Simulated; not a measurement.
Reactions of `BCCBO`.

Gas-phase electronic energies from the program, PBE0-D4/def2-TZVP geometries. CCSD(T)/CBS is the MP2 limit (def2-TZVPP, def2-QZVPP) plus CCSD(T) − MP2 in def2-TZVPP, frozen cores. This one scheme is used for every species, atoms too. Double bonds are as drawn, so ΔE can hold a change between cis and trans. Open shells (•) are unrestricted, without spin–orbit coupling. Spin–orbit coupling would lower the free atoms: a little for B, C, O. For Br, Ga outer-core shells are correlated without core-valence functions, so the limit isn't a true one: a few kJ/mol of doubt a bond, and 10 to 20 or more in all where bonds break to atoms. Scalar relativity is left out up to krypton. Each species was taken in one conformer, which may not be the lowest.

```json
{"reaction": "`BCCBO` → 2 B• + 2 C• + 8 H• + O•", "MP2/CBS(def2) (kcal/mol)": "1217.6"}
{"reaction": "`BCCBO` + H₂ → `CCBO` + BH₃", "MP2/CBS(def2) (kcal/mol)": "-3.0"}
{"reaction": "`BCCBO` + `BO` → `BOB` + `CCBO`", "MP2/CBS(def2) (kcal/mol)": "-27.0"}
{"reaction": "`BCCBO` + `C#CN` → `C#CBO` + `BCCN`", "MP2/CBS(def2) (kcal/mol)": "-9.6"}
{"reaction": "`BCCBO` + H₂ → `BCCB` + H₂O", "MP2/CBS(def2) (kcal/mol)": "23.1"}
{"reaction": "`BCCBO` + `[OH][GaH2]` → `B[O][GaH2]` + `CCBO`", "MP2/CBS(def2) (kcal/mol)": "-32.3"}
{"reaction": "`BCCBO` + `C/N=C/O` → `BCO/C=N/C` + `CBO`", "MP2/CBS(def2) (kcal/mol)": "7.0"}
{"reaction": "`BCCBO` + CH₄ → `BCCBC` + H₂O", "MP2/CBS(def2) (kcal/mol)": "32.4"}
{"reaction": "`BCCBO` + H₂O → `BCCO` + `BO`", "MP2/CBS(def2) (kcal/mol)": "21.5"}
{"reaction": "`BCCBO` + HBr → `BCCBr` + `BO`", "MP2/CBS(def2) (kcal/mol)": "9.3"}
```

(1) Give the CCSD(T)/CBS values in the same order. (Estimate.)

Largest T1 diagnostic: 0.016, for `B[O][GaH2]`.

Answers

(1) Computed: 1199.7, -3.9, -26.6, -9.9, 25.1, -32.4, 6.3, 32.9, 20.2, 10.1 kcal/mol.

Wall times of runs on species here (2 to 15 atoms): PBE0-D4/def2-TZVPP single point (21 runs), 0.05 to 5.5 s each; PBE0-D4/def2-TZVP relaxation (21 runs), 0.15 s to 1.8 min each; CCSD(T)/def2-TZVPP single point (21 runs), 0.1 s to 14 min each; PBE0-D4/def2-TZVP vibrational analysis (18 runs), 0.15 s to 4 min each. They ran on 2 to 4 threads of various AMD EPYC, Arm Neoverse and Intel Xeon processors (where recorded). Some hosts were shared with other jobs. The program was a development build.
